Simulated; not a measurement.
The mendelevium ion Md2+, 99 electrons, occupied as [Rn] 5f13. All-electron calculation, scalar-relativistic Kohn-Sham, TASK exchange with Perdew-Wang LDA correlation, spin-unpolarised, spherical densities, finite nucleus; meta-GGA in the generalised Kohn-Sham scheme; Fermi nuclear charge, rms radius 5.89 fm (estimated from 0.836 A^(1/3) + 0.57 fm). Program: a radial shooting solver on a logarithmic mesh with Libxc functionals.

Unscreened Slater integrals over Kohn-Sham orbitals (hartree).

\begin{tabular}{lr}
integral & value \\ \hline
F0(5f,5f) & 0.86000 \\
F2(5f,5f) & 0.42207 \\
F4(5f,5f) & 0.27456 \\
F6(5f,5f) & 0.20131 \\
F0(5f,6p) & 0.66090 \\
F2(5f,6p) & 0.28220 \\
G2(5f,6p) & 0.17849 \\
G4(5f,6p) & 0.13196 \\
F0(5f,6s) & 0.77425 \\
G3(5f,6s) & 0.23327 \\
F0(5f,5d) & 1.0005 \\
F2(5f,5d) & 0.47798 \\
F4(5f,5d) & 0.30993 \\
G1(5f,5d) & 0.57612 \\
G3(5f,5d) & 0.35619 \\
G5(5f,5d) & 0.25441 \\
F0(6p,6p) & 0.57875 \\
F2(6p,6p) & 0.31557 \\
F0(6p,6s) & 0.63706 \\
G1(6p,6s) & 0.38642 \\
F0(6p,5d) & 0.71101 \\
F2(6p,5d) & 0.22782 \\
G1(6p,5d) & 0.063705 \\
G3(6p,5d) & 0.061086 \\
F0(6s,6s) & 0.72739 \\
F0(6s,5d) & 0.86022 \\
G2(6s,5d) & 0.14604 \\
F0(5d,5d) & 1.2276 \\
F2(5d,5d) & 0.64698 \\
F4(5d,5d) & 0.44129 \\
\end{tabular}

Derived for the open shells (J is the average intra-shell exchange parameter used in DFT+U). 5f: F4/F2 = 0.650, F6/F2 = 0.477, J = (286 F2 + 195 F4 + 250 F6)/6435 = 0.03490 hartree.

The run behind this took 0.25 s on one thread (processor not recorded).
